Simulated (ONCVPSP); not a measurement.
Configuration tests for U (ONCV)

ONCVPSP 4.0.1 input, shortened (lines: element, Z, core and valence counts, functional; n l f; lmax; l rc ep ncon nbas qcut; lloc lpopt rc5 dvloc0; l nproj debl; icmod fcfact rcfact), LDA (Perdew-Wang 92), scalar-relativistic:

```
  U 92.00   13    5  -001012      upf
    1    0    2.00
    2    0    2.00
    2    1    6.00
    3    0    2.00
    3    1    6.00
    3    2   10.00
    4    0    2.00
    4    1    6.00
    4    2   10.00
    4    3   14.00
    5    0    2.00
    5    1    6.00
    5    2   10.00
    5    3    3.00
    6    0    2.00
    6    1    6.00
    6    2    1.00
    7    0    1.50
    3
    0    2.65    0.00    4    7    3.90
    1    2.60    0.00    4    8    6.20
    2    2.60    0.00    4    7    3.50
    3    1.45    0.00    4    9   12.60
    4    3    1.35    4.00
    0    2    1.20
    1    2    3.00
    2    1    3.60
    3    2    3.30
    1    0.20    0.00
```

Energies are relative to the spin-unpolarised reference configuration 5f3 6s2 6p6 6d1 7s1.5; without spin polarisation the order of configurations can differ from experiment.

```json
{"valence configuration": "5f3 6s2 6p6 6d1 7s1", "charge": "+1", "ΔE all-electron (eV)": "4.109", "error AE − PS (meV)": "-2.4"}
{"valence configuration": "5f3 6s2 6p6 6d1 7s0", "charge": "+2", "ΔE all-electron (eV)": "16.448", "error AE − PS (meV)": "-11"}
{"valence configuration": "5f2 6s2 6p6 6d2 7s1", "charge": "+1", "ΔE all-electron (eV)": "6.731", "error AE − PS (meV)": "-9.1"}
```

**Question.** What are ΔE and the potential's error for 5f3 6s2 6p6 6d1 7s2?

**Answer.** ΔE = -2.816 eV all-electron; the error (AE − PS) is +1.5 meV.

Levels in the configuration 5f3 6s2 6p6 6d1 7s2:

```
level  all-electron (eV)  pseudo (eV)
   5f             -3.488       -3.481
   6s            -48.091      -48.084
   6p            -23.371      -23.374
   6d             -2.470       -2.472
   7s             -4.398       -4.398
```

Note: no bound ghost flagged; GHOST(+) flagged for s at 34.0 eV.

The ONCVPSP run behind this needed 6.6 s of wall time on one thread (processor not recorded).
